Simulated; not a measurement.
Calculated with an electronic-structure code (gas phase, PBE0-D4/def2-TZVP geometries, no zero-point term in ΔE). CCSD(T)/CBS is the MP2 limit (def2-TZVPP, def2-QZVPP) plus CCSD(T) − MP2 in def2-TZVPP, frozen cores. This one scheme is used for every species. DFT in def2-TZVPP. B3LYP here is the variant with VWN-RPA as its local correlation; programs differ in this. One conformer a species, not always the lowest.

`C[SiH](O)O[SiH3]` + `CN(C)N` → `CN(C)N[SiH3]` + `C[SiH](O)O`  (ligand exchange at the Si–O bond)

`C[SiH](O)O[SiH3]`:

```xyz
13

C     0.225    1.831    1.114
Si    0.316    0.692   -0.345
O    -0.726    1.122   -1.540
O    -0.003   -0.819    0.202
Si   -0.087   -2.388   -0.250
H    -0.766    1.799    1.575
H     0.432    2.861    0.817
H     0.953    1.540    1.874
H     1.644    0.702   -1.002
H    -1.643    1.274   -1.310
H    -1.429   -2.685   -0.816
H     0.133   -3.232    0.950
H     0.950   -2.697   -1.270
```

`CN(C)N`:

```xyz
12

C    -0.178    1.217   -0.600
N     0.203   -0.166   -0.447
C     0.828   -0.415    0.831
N    -0.929   -0.980   -0.664
H     0.708    1.850   -0.517
H    -0.907    1.545    0.164
H    -0.626    1.357   -1.583
H     0.145   -0.218    1.679
H     1.152   -1.456    0.887
H     1.708    0.223    0.947
H    -0.608   -1.915   -0.884
H    -1.495   -1.042    0.187
```

`CN(C)N[SiH3]`:

```xyz
15

C    -0.130    1.156   -1.109
N    -0.842    0.460   -0.061
C    -0.567    1.014    1.247
N    -0.610   -0.927   -0.089
Si    0.910   -1.746   -0.074
H    -0.400    0.732   -2.077
H    -0.416    2.210   -1.098
H     0.968    1.103   -1.001
H    -0.855    2.068    1.255
H    -1.159    0.484    1.993
H     0.496    0.947    1.533
H    -1.442   -1.435   -0.340
H     0.553   -3.187   -0.032
H     1.772   -1.499   -1.266
H     1.723   -1.380    1.118
```

`C[SiH](O)O`:

```xyz
10

C     0.807    1.069   -0.213
Si   -0.514   -0.155    0.219
O    -0.947   -0.848   -1.211
O    -0.013   -1.271    1.321
H     1.650    0.578   -0.707
H     0.418    1.828   -0.897
H     1.179    1.572    0.682
H    -1.688    0.467    0.880
H    -1.674   -1.472   -1.193
H     0.782   -1.767    1.120
```

CCSD(T)/CBS gives +17.3 kcal/mol.

(1) Another level gave +18.0 kcal/mol. Which?
A. HF/def2-TZVPP
B. B3LYP-D4/def2-TZVPP
C. PBE/def2-TZVPP
D. B2PLYP/def2-TZVPP

Largest T1 diagnostic among the species: 0.011.

Results:

(1) D. B2PLYP 18.0, HF/def2-TZVPP 21.5, B3LYP-D4 16.9, PBE 15.5 kcal/mol.

The D4 term adds −1.1 kcal/mol with B3LYP and −0.6 kcal/mol with PBE0; it sums over pairs of atoms, weighted by their polarisabilities, and B3LYP, whose exchange is more repulsive, gets the larger term. In def2-TZVPP, CCSD(T) changes the Hartree–Fock value by −4.0 kcal/mol (the triples alone add −0.6 kcal/mol) and MP2 changes it by −4.2 kcal/mol. From PBE to PBE0 (25 % exact exchange), in def2-TZVPP and without D4, ΔE moves by +0.8 kcal/mol.

CCSD(T)/CBS has its own doubt, a few kJ/mol and more with outer-core shells, so smaller differences from it don't rank the levels.

Wall-clock times of runs on species here (10 to 15 atoms): PBE0-D4/def2-TZVPP single point (4 runs), 1.9 to 4.1 s each on 2 to 4 threads; B3LYP-D4/def2-TZVPP single point (4 runs), 3.3 to 7 s each on 2 to 4 threads; PBE0-D4/def2-TZVP relaxation (4 runs), 18 to 49 s each on 2 to 4 threads, plus one NVIDIA H100 GPU for one of the runs; CCSD(T)/def2-QZVPP single point, 47 s on one NVIDIA H100 GPU, with 2 threads; CCSD(T)/def2-TZVPP single point (4 runs), 9 s to 13 min each on 2 to 4 threads, plus one NVIDIA H100 GPU for one of the runs; PBE0-D4/def2-TZVP vibrational analysis (3 runs), 1.9 to 3.4 min each on 2 to 4 threads. They ran on various AMD EPYC and Arm Neoverse processors (where recorded). Some hosts and some GPUs were shared, and the program was a development build.
